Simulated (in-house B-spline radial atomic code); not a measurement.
Ionisation energies along the 80-electron series, configuration [Xe] 4f14 5d10 5f1 6s1, as differences of self-consistent energies. Dirac energy differences include first-order Breit, QED and recoil terms. NIST's values go from ground level to ground level; the uncertainty of those that are theory runs from under 0.1 % in few-electron ions to several per cent in heavy many-electron ones. Computed with an all-electron radial atomic-structure program (B-spline basis): Dirac-Hartree-Fock, average of the configuration, finite nuclei.

For ions that NIST doesn't list, the configuration is carried over from the isoelectronic series.

```
  ion  configuration after  ionisation energy (eV)  IE/(q+1)² (eV)  -ε less Coulomb ΔSCF (eV)  Breit and QED recoil part (eV)  tabulated value (eV)    tabulated kind  computed minus tabulated (eV)
Lr23+   [Xe] 4f14 5d10 5f1                   528.2         0.91697                          -                        -0.98568                   540  tabulated theory                          -11.8
Rf24+   [Xe] 4f14 5d10 5f1                   563.7         0.90195                          -                         -1.0622                     -                 -                              -
Db25+   [Xe] 4f14 5d10 5f1                   600.4         0.88814                          -                         -1.1425                     -                 -                              -
Sg26+   [Xe] 4f14 5d10 5f1                   638.2         0.87543                          -                         -1.2268                     -                 -                              -
Bh27+   [Xe] 4f14 5d10 5f1                   677.1         0.86369                    0.35479                         -1.3151                     -                 -                              -
Hs28+   [Xe] 4f14 5d10 5f1                   717.3         0.85285                    0.36051                         -1.4076                     -                 -                              -
Mt29+   [Xe] 4f14 5d10 5f1                       ?               ?                          ?                               ?                     -                 -                              -
Ds30+   [Xe] 4f14 5d10 5f1                   801.0         0.83351                    0.37259                         -1.6043                     -                 -                              -
Rg31+   [Xe] 4f14 5d10 5f1                       ?               ?                          ?                               ?                     -                 -                              -
Cn32+   [Xe] 4f14 5d10 5f1                   889.6         0.81692                    0.38576                          -1.819                     -                 -                              -
Fl34+   [Xe] 4f14 5d10 5f1                   983.3         0.80267                    0.39997                         -2.0509                     -                 -                              -
Mc35+   [Xe] 4f14 5d10 5f1                  1032.0         0.79632                    0.40752                         -2.1737                     -                 -                              -
Lv36+   [Xe] 4f14 5d10 5f1                  1082.1         0.79044                    0.41532                         -2.3004                     -                 -                              -
Ts37+   [Xe] 4f14 5d10 5f1                       ?               ?                          ?                               ?                     -                 -                              -
Og38+   [Xe] 4f14 5d10 5f1                  1186.4         0.77999                    0.43184                         -2.5669                     -                 -                              -
```

(1) Fill in the row of Mt29+.

(2) Fill in the row of Rg31+.

(3) Fill in the row of Ts37+.

Results:

(1) ionisation energy (eV): 758.5; IE/(q+1)² (eV): 0.84281; -ε less Coulomb ΔSCF (eV): 0.36641; Breit and QED recoil part (eV): -1.5038.

(2) ionisation energy (eV): 844.7; IE/(q+1)² (eV): 0.8249; -ε less Coulomb ΔSCF (eV): 0.37906; Breit and QED recoil part (eV): -1.7096.

(3) ionisation energy (eV): 1133.5; IE/(q+1)² (eV): 0.785; -ε less Coulomb ΔSCF (eV): 0.42343; Breit and QED recoil part (eV): -2.4316.

Cost: 30 timed runs behind this took 0.8 to 2.2 s of wall time each (median 1.4 s), on one thread (processor not recorded).
